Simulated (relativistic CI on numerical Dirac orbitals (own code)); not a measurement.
**Slater and spin-orbit integrals, Md⁷³⁺**

Method of calculation: Dirac-Coulomb-Breit CI, separate exchange-only KLI orbitals for each configuration, model QED (radiative potential, 1s self-energy scaled to tabulated hydrogen-like ionisation energies), unscaled Slater integrals (own radial code, finite nucleus).

Slater integrals F^k, G^k are unscaled and averaged over j, outside the closed core [Ne]; ζ comes from projecting the Hamiltonian with its Breit term on Σ l·s of the shell.

- 3s²3p⁶3d⁹4s: ζ(3d) = 943790, G^2(3d,4s) = 101010 cm⁻¹; <r>(3d) = 0.1183, <r^2>(3d) = 0.01626, <r>(4s) = 0.2446, <r^2>(4s) = 0.06769 (bohr units).
- 3s²3p⁶3d⁹4p: ζ(3d) = 944010, F^2(3d,4p) = 294620, G^1(3d,4p) = 94340, G^3(3d,4p) = 96399, ζ(4p) = 2.9509e+06 cm⁻¹; <r>(3d) = 0.1183, <r^2>(3d) = 0.01625, <r>(4p) = 0.2559, <r^2>(4p) = 0.07468 (bohr units).
- 3s²3p⁶3d⁹4d: ζ(3d) = 943800, F^2(3d,4d) = 313090, F^4(3d,4d) = 161840, G^0(3d,4d) = 96585, G^2(3d,4d) = 126320, G^4(3d,4d) = 100730, ζ(4d) = 347500 cm⁻¹; <r>(3d) = 0.1183, <r^2>(3d) = 0.01626, <r>(4d) = 0.2534, <r^2>(4d) = 0.0737 (bohr units).

Averages of the first 10 configurations, taken without configuration mixing, which lowers the lowest level and can move excited configurations by several eV; other configurations of the list can lie among them:

```json
{"Configuration": "3s²3p⁶3d¹⁰", "Parity": "even", "States": "1", "Average energy above the lowest level (eV)": "0.6"}
{"Configuration": "3s²3p⁶3d⁹4s", "Parity": "even", "States": "20", "Average energy above the lowest level (eV)": "3400.5"}
{"Configuration": "3s²3p⁶3d⁹4p", "Parity": "odd", "States": "60", "Average energy above the lowest level (eV)": "3938.3"}
{"Configuration": "3s²3p⁶3d⁹4d", "Parity": "even", "States": "100", "Average energy above the lowest level (eV)": "4424.7"}
{"Configuration": "3s²3p⁵3d¹⁰4s", "Parity": "odd", "States": "12", "Average energy above the lowest level (eV)": "4678.1"}
{"Configuration": "3s²3p⁶3d⁹4f", "Parity": "odd", "States": "140", "Average energy above the lowest level (eV)": "4730.9"}
{"Configuration": "3s²3p⁶3d⁸4s²", "Parity": "even", "States": "45", "Average energy above the lowest level (eV)": "6853.4"}
{"Configuration": "3s²3p⁵3d¹⁰4p", "Parity": "even", "States": "36", "Average energy above the lowest level (eV)": "5216.4"}
{"Configuration": "3s²3p⁶3d⁸4s4p", "Parity": "odd", "States": "540", "Average energy above the lowest level (eV)": "7382.0"}
{"Configuration": "3s²3p⁵3d¹⁰4d", "Parity": "odd", "States": "60", "Average energy above the lowest level (eV)": "5701.7"}
```

Run time: the run behind this took 0.63 s of wall time on one thread (processor not recorded).
